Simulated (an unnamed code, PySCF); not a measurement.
Species: C$_{2}$H$_{9}$Si$_{2}$, net charge 0, doublet state. SMILES: [CH2][SiH2]C[SiH3]
Geometry from a B3LYP-D3(BJ)/def2-TZVP (unnamed code) optimisation:
```
C
H 1 1.0942
H 1 1.0942 2 106.81
Si 1 1.8768 2 108.84 3 -117.36
H 4 1.4826 1 110.28 2 -62.11
H 4 1.4826 5 108.43 1 120.84
H 4 1.4836 5 108.38 6 117.45
Si 1 1.8842 2 108.62 3 116.99
H 8 1.4841 1 108.51 2 -178.89
H 8 1.4841 9 108.79 1 117.87
C 8 1.8435 9 109.42 10 119.49
H 11 1.0845 8 122.76 9 31.77
H 11 1.0845 12 114.42 8 -177.55
```
Charge 0, spin multiplicity 2.

Property: atomisation energy, in kcal/mol. Set-up: 6-311+G** with 5d, 6d on Na to Ar in the unnamed code; no dispersion term unless named; no spin-orbit coupling; open shells spin-unrestricted; non-relativistic; atomisation electronic, to ground-state atoms; frozen cores in correlated levels; 6-31G* and kin with 6d, 5d where marked. CBS marks a two-point X^-3 extrapolation of the correlation energy; Hartree-Fock from the larger set. First-principles rows: single points at B3LYP-D3(BJ) geometries (unnamed code).

Coupled cluster (unnamed code) is a level with limits of its own, used here on species with T1 under 0.025 (0.045 for open shells) and stable references: CCSD(T)/CBS(cc-pV(T+d)Z,cc-pV(Q+d)Z).

Value to compare with, CCSD(T)/CBS(cc-pV(T+d)Z,cc-pV(Q+d)Z) (unnamed code): 1036.8 kcal/mol.

| level | program | atomisation energy (kcal/mol) | difference |
|---|---|---|---|
| PBE/def2-SVP | unnamed code | 1027.6 | -9.2 |
| B3LYP/6-31+G* | unnamed code | 1015.2 | -21.6 |
| B3LYP/6-31G** | unnamed code | 1026.3 | -10.5 |
| PBE0/6-31G* | unnamed code | 1021.5 | -15.3 |
| M06-2X/6-311+G** | PySCF | 1022.8 | -14.0 |
| MP2/3-21G | unnamed code | 856.1 | -180.7 |
| r2SCAN-D4/def2-TZVPD | unnamed code + dftd4 | 1039.0 | 2.2 |
| B2PLYP-D3(BJ)/def2-TZVPD | unnamed code + dftd3 | 1024.7 | -12.1 |

Among the 6 habitual levels, MP2/3-21G lies farthest from CCSD(T)/CBS(cc-pV(T+d)Z,cc-pV(Q+d)Z) (unnamed code) (-180.7 kcal/mol) and PBE/def2-SVP nearest (-9.2); 0 of 6 lie above it, and their mean absolute difference is 41.9 kcal/mol, the median 14.7. One case shows no general order.

The levels are drawn from those run, B3LYP/6-31G* more often than the rest, none by its result; left out are runs that failed, that the program found above a lower state of the same kind, or whose <S^2> lies over 0.5 above the pure value.
